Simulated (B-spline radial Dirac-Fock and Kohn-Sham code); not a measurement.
Level of theory: independent-particle rates on relativistic LDA orbitals of the hole state (multipoles up to L = 3, Coulomb Auger matrix elements, transition energies from Dirac-Fock); an atomic code on a B-spline grid. Free neutral atoms.

Question: Order these holes by fluorescence yield, smallest first.
A. Ca K (1s)
B. Bh M5 (3d5/2)
C. At M5 (3d5/2)
D. In M5 (3d5/2)
E. Ru L3 (2p3/2)

Answer: D (0.000247), C (0.0330), E (0.0446), B (0.0796), A (0.164).

Values without a named source are computed, but for edge energies of neutral atoms, which are taken from tables.
